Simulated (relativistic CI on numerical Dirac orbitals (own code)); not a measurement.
One change at a time: Db LXXXVIII

Base calculation: Dirac-Coulomb-Breit CI, orbitals from a KLI potential per configuration, model QED, unscaled Slater integrals.

CI space (outside the closed core [Ne]): 3s2 3p6, 3s2 3p5 3d, 3s 3p6 3d, 3s2 3p5 4s, 3s2 3p5 4p, 3s2 3p5 4d, 3s2 3p5 4f, 3s 3p6 4s, 3p6 3d2, 3p5 3d3, 3p5 3d2 4s, 3p5 3d2 4p, 3p5 3d2 4d, 3p5 3d2 4f, 3p6 3d 4s, 3p5 3d 4s2, 3p5 3d 4s 4p, 3p5 3d 4s 4d, 3p5 3d 4s 4f. Double excitations out of closed p, d and f shells are left out; levels of such configurations are missing from the list, as are those of other unlisted configurations, and high levels can miss mixing partners.

The lowest level and the first level of each name with at least 55 % of one term (blank where a level has no safe partner in the second run):

| Level | Base (eV) | Shift (eV) |
| --- | --- | --- |
| 3s2 3p6 1S_0 | 0.00 | 0.00 |
| 3s2 3p5 3d 3P°_0 | 377.69 | -43.37 |
| 3s2 3p5 3d 3P°_1 | 397.55 | -63.22 |
| 3s2 3p5 3d 3F°_4 | 781.58 | -433.71 |
| 3s2 3p5 3d 3D°_3 | 808.16 |  |
| 3s2 3p5 3d 1P°_1 | 854.11 |  |
| 3s2 3p5 3d 3F°_2 | 2424.71 |  |
| 3s 3p6 3d 3D_1 | 2816.85 | -2185.78 |
| 3s 3p6 3d 3D_2 | 2829.02 | -2197.95 |
| 3s 3p6 3d 3D_3 | 3210.22 | -2579.15 |
| 3s 3p6 3d 1D_2 | 3233.99 | -2577.53 |
| 3s2 3p5 4s 3P°_2 | 5099.69 |  |
| 3s2 3p5 4s 1P°_1 | 5106.42 |  |
| 3p6 3d2 3F_2 | 5659.74 | -4379.73 |

At this charge energies of transitions that change n are usually good to better than 1 %, and those within a shell (Δn = 0) to a few per cent.

(1) One thing was changed in a second run, which moved the levels as shown. Which?
A. Breit term removed
B. QED terms removed
C. non-relativistic limit
D. configuration mixing switched off

Results:

(1) C. Non-relativistic limit. Without relativity the fine structure collapses and s electrons lose their extra binding.

LS names give the leading component of a level, which can be under half, so a name can repeat, a term be missing and a line seem to break the LS rules.

Run times: of two timed runs behind this, the shorter took 1.4 s of wall time and the longer 2.4 s, on one thread of Intel Xeon Platinum 8259CL (Skylake/Cascade Lake). The hosts were shared with other jobs, which can slow a run.
